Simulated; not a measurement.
The gradient vanishes at this geometry of [Ta(O)F2]+ (point group Cs).

```xyz
4

Ta     0.1800     0.4570     0.1514
O      1.4325    -0.5620    -0.3344
F     -0.6817    -0.4564     1.4802
F     -0.9308     0.5613    -1.2970
```
Charge +1, spin multiplicity 1.

### Question
Minimum or saddle, according to B3LYP (VWN5)/def2-TZVP with def2 ECPs, restricted as run?

### Answer
Minimum. Vibrational wavenumbers (cm⁻¹): 169, 246, 286, 747, 758, 1064. Spin–orbit coupling is left out, which matters for heavy atoms.
